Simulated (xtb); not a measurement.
xtb input (GFN1-xTB):

```bash
xtb mol.xyz --gfn 1 --sp --chrg 0 --uhf 1
```
mol.xyz:
```
9

O      2.70408855     0.64727748    -0.19292568
C      1.42337375     0.18426017    -0.09260814
C      1.10489095    -1.22268879     0.00618585
C     -0.21927356    -1.42483781     0.09409601
Se    -1.27167782     0.09950984     0.06763904
C      0.36422972     1.03430628    -0.08012937
H      3.31993637    -0.09267225    -0.18613682
H      1.85403867    -2.00412911     0.00766021
H      0.39103729     2.10900776    -0.14311151
```

Output:

```
           -------------------------------------------------
          |                Calculation Setup                |
           -------------------------------------------------

           -------------------------------------------------
          |                 G F N 1 - x T B                 |
           -------------------------------------------------

        Reference                      10.1021/acs.jctc.7b00118
      * Hamiltonian:
        H0-scaling (s, p, d)           1.850000    2.250000    2.000000
        zeta-weighting                 0.000000
      * Dispersion:
        s8                             2.400000
        a1                             0.630000
        a2                             5.000000
        s9                             0.000000
      * Repulsion:
        kExp                           1.500000
        rExp                           1.000000
      * Coulomb:
        alpha                          2.000000
        third order                    atomic
        anisotropic                    false
      * Halogen bond correction:
        rad-scale                      1.300000
        damping                        0.440000

          ...................................................
          :                      SETUP                      :
          :.................................................:
          :  # basis functions                  36          :
          :  # atomic orbitals                  35          :
          :  # shells                           19          :
          :  # electrons                        31          :
          :  # halogen bonds                     0          :
          :  max. iterations                   250          :
          :  Hamiltonian                  GFN1-xTB          :
          :  restarted?                      false          :
          :  GBSA solvation                  false          :
          :  PC potential                    false          :
          :  electronic temp.          300.0000000     K    :
          :  accuracy                    1.0000000          :
          :  -> integral cutoff          0.2500000E+02      :
          :  -> integral neglect         0.1000000E-07      :
          :  -> SCF convergence          0.1000000E-05 Eh   :
          :  -> wf. convergence          0.2000000E-04 e    :
          :  Broyden damping             0.4000000          :
          :  net charge                          0          :
          :  unpaired electrons                  1          :
          ...................................................

 iter      E             dE          RMSdq      gap      omega  full diag
   1    -18.1474066 -0.181474E+02  0.903E+00    3.23       0.0  T
   2    -18.1668813 -0.194747E-01  0.537E+00    3.35       1.0  T
   3    -18.1569843  0.989697E-02  0.120E+00    3.20       1.0  T
   4    -18.1672136 -0.102293E-01  0.401E-01    3.34       1.0  T
   5    -18.1691111 -0.189751E-02  0.658E-02    3.30       1.0  T
   6    -18.1691414 -0.302788E-04  0.225E-02    3.30       1.5  T
   7    -18.1691428 -0.143502E-05  0.295E-03    3.30      11.3  T
   8    -18.1691429 -0.357560E-07  0.115E-03    3.30      28.9  T
   9    -18.1691429 -0.712672E-08  0.493E-04    3.30      67.6  T
  10    -18.1691429 -0.106414E-08  0.721E-05    3.30     462.6  T
  11    -18.1691429 -0.863309E-11  0.228E-05    3.30    1461.3  T

   *** convergence criteria satisfied after 11 iterations ***

         #    Occupation            Energy/Eh            Energy/eV
      -------------------------------------------------------------
         1        2.0000           -0.9143749             -24.8814
       ...           ...                  ...                  ...
        10        2.0000           -0.5048352             -13.7373
        11        2.0000           -0.4889839             -13.3059
        12        2.0000           -0.4821685             -13.1205
        13        2.0000           -0.4748451             -12.9212
        14        2.0000           -0.4133487             -11.2478
        15        1.9999           -0.3965634             -10.7910
        16        1.0001           -0.3795623             -10.3284 (HOMO)
        17                         -0.2581853              -7.0256 (LUMO)
        18                         -0.2214880              -6.0270
        19                         -0.1825610              -4.9677
        20                         -0.1500904              -4.0842
        21                         -0.1254787              -3.4145
       ...                                ...                  ...
        35                          0.6571740              17.8826
      -------------------------------------------------------------
                  HL-Gap            0.1213771 Eh            3.3028 eV
             Fermi-level           -0.3534683 Eh           -9.6184 eV

 SCC (total)                   0 d,  0 h,  0 min,  0.010 sec
 SCC setup                      ...        0 min,  0.000 sec (  0.957%)
 Dispersion                     ...        0 min,  0.000 sec (  0.446%)
 classical contributions        ...        0 min,  0.000 sec (  0.169%)
 integral evaluation            ...        0 min,  0.003 sec ( 27.474%)
 iterations                     ...        0 min,  0.003 sec ( 27.295%)
 molecular gradient             ...        0 min,  0.004 sec ( 41.722%)
 printout                       ...        0 min,  0.000 sec (  1.803%)

         :::::::::::::::::::::::::::::::::::::::::::::::::::::
         ::                     SUMMARY                     ::
         :::::::::::::::::::::::::::::::::::::::::::::::::::::
         :: total energy             -17.985661560725 Eh    ::
         :: gradient norm              0.026175203170 Eh/a0 ::
         :: HOMO-LUMO gap              3.302837727375 eV    ::
         ::.................................................::
         :: SCC energy               -18.169142882452 Eh    ::
         :: -> electrostatic           0.040188319372 Eh    ::
         :: repulsion energy           0.187249805661 Eh    ::
         :: dispersion energy         -0.003768483933 Eh    ::
         :: halogen bond corr.         0.000000000000 Eh    ::
         :: add. restraining           0.000000000000 Eh    ::
         :: total charge               0.000000000003 e     ::
         :::::::::::::::::::::::::::::::::::::::::::::::::::::

           -------------------------------------------------
          |                Property Printout                |
           -------------------------------------------------

    * Orbital Energies and Occupations

         #    Occupation            Energy/Eh            Energy/eV
      -------------------------------------------------------------
         1        2.0000           -0.9143749             -24.8814
       ...           ...                  ...                  ...
         4        2.0000           -0.6504491             -17.6996
         5        2.0000           -0.6143486             -16.7173
         6        2.0000           -0.5995902             -16.3157
         7        2.0000           -0.5724728             -15.5778
         8        2.0000           -0.5651848             -15.3795
         9        2.0000           -0.5460484             -14.8587
        10        2.0000           -0.5048352             -13.7373
        11        2.0000           -0.4889839             -13.3059
        12        2.0000           -0.4821685             -13.1205
        13        2.0000           -0.4748451             -12.9212
        14        2.0000           -0.4133487             -11.2478
        15        1.9999           -0.3965634             -10.7910
        16        1.0001           -0.3795623             -10.3284 (HOMO)
Note: The following floating-point exceptions are signalling: IEEE_DENORMAL
normal termination of xtb
        17                         -0.2581853              -7.0256 (LUMO)
        18                         -0.2214880              -6.0270
        19                         -0.1825610              -4.9677
        20                         -0.1500904              -4.0842
        21                         -0.1254787              -3.4145
        22                         -0.0785096              -2.1364
        23                         -0.0753243              -2.0497
        24                         -0.0380859              -1.0364
        25                         -0.0290041              -0.7892
        26                         -0.0220533              -0.6001
        27                          0.1255853               3.4174
       ...                                ...                  ...
        35                          0.6571740              17.8826
      -------------------------------------------------------------
                  HL-Gap            0.1213771 Eh            3.3028 eV
             Fermi-level           -0.3534683 Eh           -9.6184 eV

  Mulliken/CM5 charges         n(s)   n(p)   n(d)
     1O    -0.52160 -0.72024   1.687  4.835  0.000
     2C     0.24755  0.25956   1.014  2.739  0.000
     3C    -0.10877 -0.15811   1.061  3.048  0.000
     4C    -0.05534 -0.06452   1.258  2.797  0.000
     5Se    0.11898  0.12834   1.947  3.944 -0.010
     6C    -0.11853 -0.17147   1.075  3.044  0.000
     7H     0.35145  0.52542   0.649  0.000  0.000
     8H     0.03805  0.09511   0.962  0.000  0.000
     9H     0.04819  0.10591   0.952  0.000  0.000

Wiberg/Mayer (AO) data.
largest (>0.10) Wiberg bond orders for each atom

 ---------------------------------------------------------------------------
     #   Z sym  total        # sym  WBO       # sym  WBO       # sym  WBO
 ---------------------------------------------------------------------------
     1   8 O    2.034 --     2 C    1.019     7 H    0.867
     2   6 C    3.901 --     6 C    1.633     3 C    1.131     1 O    1.019
     3   6 C    3.978 --     4 C    1.757     2 C    1.131     8 H    0.960
     4   6 C    3.225 --     3 C    1.757     5 Se   1.210     6 C    0.142
     5  34 Se   2.463 --     4 C    1.210     6 C    1.087
     6   6 C    3.939 --     2 C    1.633     5 Se   1.087     9 H    0.982
                             4 C    0.142
     7   1 H    0.889 --     1 O    0.867
     8   1 H    1.006 --     3 C    0.960
     9   1 H    0.998 --     6 C    0.982
 ---------------------------------------------------------------------------

Topologies differ in total number of bonds
Writing topology from bond orders to xtbtopo.mol

 dipole moment from electron density (au)
     X       Y       Z
   0.0939  -0.4743   0.0217  total (Debye):    1.230

           -------------------------------------------------
          | TOTAL ENERGY              -17.985661560725 Eh   |
          | GRADIENT NORM               0.026175203170 Eh/α |
          | HOMO-LUMO GAP               3.302837727375 eV   |
           -------------------------------------------------

------------------------------------------------------------------------
------------------------------------------------------------------------
 total:
 SCF:
```
